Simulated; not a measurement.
Results of a calculation; reference values are marked as such.
Exchange energies: the exact (Fock) value of the Kohn-Sham orbitals and density-functional approximations, as 100 (|E| - |E exact|)/|E exact|, negative where the magnitude is too small. Species: Eu2+ [Xe] 4f7; Bh [Rn] 5f14 6d5 7s2; Mc [Rn] 5f14 6d10 7s2 7p3. Level of theory: non-relativistic Kohn-Sham, PBE, spin-polarised, spherical densities, point nucleus (a radial shooting solver on a logarithmic mesh with Libxc functionals). Every spin shell is full or empty, so the densities are truly spherical. Functionals are evaluated on that one density, not self-consistently.

functional           Eu2+        Bh        Mc
exact (hartree)  -230.091  -553.071  -620.459
LDA                 -4.21     -3.33     -3.26
PBE                 -0.25     -0.33     -0.36
AM05                -3.95     -3.18     -3.12
EV93                -0.29     -0.58     -0.63
TPSS                -0.23     -0.50     -0.54
SCAN                +0.21     -0.03     -0.08
r2SCAN              -0.04     -0.25     -0.29
Tao-Mo              -0.70     -0.83     -0.85
TASK                -1.97     -1.62     -1.61

Time and hardware: 3 timed runs behind this took 0.4 to 0.56 s of wall time each, on one thread (processor not recorded).
